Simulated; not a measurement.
Calculated with an electronic-structure code (gas phase, PBE0-D4/def2-TZVP geometries, no zero-point term in ΔE). CBS: MP2 limit from def2 TZ/QZ plus the TZ coupled-cluster correction, frozen cores. Double bonds are as drawn, so ΔE can hold a change between cis and trans. Functionals use def2-TZVPP. For Ge outer-core shells are correlated without core-valence functions, which leaves a few kJ/mol of doubt a bond. Scalar relativity is left out up to krypton. One conformer a species, not always the lowest.

`CC/C=[CH]/[AlH2]` + `C[S][GeH]([F])[F]` → `C[S][Ge]([CH3])([F])[F]` + `C/C=[CH]/[AlH2]`  (formal exchange of groups at a C–C bond)

```tsv
species	ωB97X-V energy (Eh)
`CC/C=[CH]/[AlH2]`	-400.21556
`C[S][GeH]([F])[F]`	-2715.28924
`C[S][Ge]([CH3])([F])[F]`	-2754.62569
`C/C=[CH]/[AlH2]`	-360.89838
```

(1) Work out ΔE.

Largest T1 diagnostic among the species: 0.012.

Answers

(1) ΔE = (-2754.62569) + (-360.89838) − (-400.21556) − (-2715.28924) = -0.01927 Eh = -0.52 eV. CCSD(T)/CBS gives -0.55 eV.

In def2-TZVPP, CCSD(T) changes the Hartree–Fock value by −0.06 eV (the triples alone add −0.01 eV) and MP2 changes it by −0.08 eV.

Wall times of runs on species here: CCSD(T)/def2-TZVPP single point (4 runs), 9.5 s to 5.4 min each. They ran on 2 to 4 threads of Arm Neoverse V1 or Arm Neoverse V2 (where recorded), plus one NVIDIA H100 GPU for one of the runs. Some shared hosts and GPUs; development build.
